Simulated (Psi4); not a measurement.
Here is a job for Psi4.
```
memory 2 GB

molecule mol {
1 2
  Si   -0.270919   -0.356726    0.337084
  H    -1.036664   -1.365046   -0.396130
  F     2.151679    2.833188   -2.115186
}

set basis 3-21g
set reference uhf
set stability_analysis follow
set scf_type pk

energy('scf')
print_variables()
```

Question: Give the total energy at the level HF/3-21G in Psi4 1.11.

Answer: -772.950269 Ry

Question: Give the nuclear repulsion energy at the level HF/3-21G.

Answer: 20.1191 Eh

These values belong to the state on which the SCF converged, which isn't shown to be the lowest.
